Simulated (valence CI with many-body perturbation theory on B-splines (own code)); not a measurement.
Results of a calculation; reference values are marked as such.
**Md95+: what the settings do**

Method: configuration interaction combined with many-body perturbation theory (CI+MBPT): four valence electrons over a frozen Dirac-Fock core [He], a basis of 6 s, 6 p, 5 d, 3 f, 1 g functions for each j, with the one-electron correlation potential Σ1 (screened to all orders), the two-electron term Σ2, the three-electron term Σ3, Breit, model QED; selected single and double excitations, second order for the rest, scaled by the run's own slope (own B-spline code, finite nucleus).

No measured spectrum was set against this ion. As an estimate, large intervals hold to a few tenths of a per cent, small ones and those within an open d or f shell to about a per cent.

The reference run has the lowest level (2s^2 2p1/2^2) J=0 and an ionisation energy of 39454.8 eV. Its largest variational space holds 7313 state functions.

Levels are named by their leading jj configuration (3d3/2^4 stands for four electrons in 3d with j = 3/2), which in mixed levels can hold well under half, so a name can repeat and another be missing. Letters in brackets count levels of one name in rising energy.

Changed runs:
A. size limit of the variational space 10000 → 1500
B. orbitals per symmetry with explicit Σ2 and valence Breit (the others get mean screening factors) 5 → 2; core polarisation of operators on → off
C. Davidson tolerance 2e-05 → 0.0003
D. start configuration 2s2 2p2 → 2s2 2p3 (bad on purpose)

Excitation energies of the reference run in Ry, and shifts in cm⁻¹:

| Level | Reference | A | B | C |
| --- | --- | --- | --- | --- |
| (2s^2 2p1/2 2p3/2) J=1 | 470.5 | -31 | -4418 | 0 |
| (2s^2 2p1/2 2p3/2) J=2 | 471.5 | -39 | -5143 | 0 |
| (2s 2p1/2^2 2p3/2) J=2 | 508.4 | -42 | -2985 | 0 |
| (2s 2p1/2^2 2p3/2) J=1 | 518.6 | -70 | -1371 | 0 |
| (2s^2 2p3/2^2) J=2 | 947.5 | -28 | -6472 | 0 |
| (2s^2 2p3/2^2) J=0 | 955.0 | -1.5 | -4084 | 0 |
| (2s 2p1/2 2p3/2^2) J=2 [a] | 976.7 | -24 | -6148 | 0 |
| (2s 2p1/2 2p3/2^2) J=3 | 979.9 | -24 | -8178 | 0 |
| (2s 2p1/2 2p3/2^2) J=0 | 988.9 | -3.8 | -2590 | 0 |
| (2s 2p1/2 2p3/2^2) J=1 [a] | 991.4 | -44 | -5526 | 0 |
| (2s 2p1/2 2p3/2^2) J=2 [b] | 991.5 | -41 | -5913 | 0 |
| (2s 2p1/2 2p3/2^2) J=1 [b] | 992.0 | -43 | -4347 | 0 |
| Ionisation energy (eV) | 39454.8 | 0 | -0.9 | 0 |

No effect on these energies: C.

Run D: It gave no result: the electrons of core and valence do not add up to the charge. The program said: "core and valence hold 7 electrons, the ion has 6".

Timing: 4 of the runs behind this needed 3.2 to 6.5 s of wall time each, on one thread of Arm Neoverse V1. The hosts were shared with other jobs, which can slow a run.
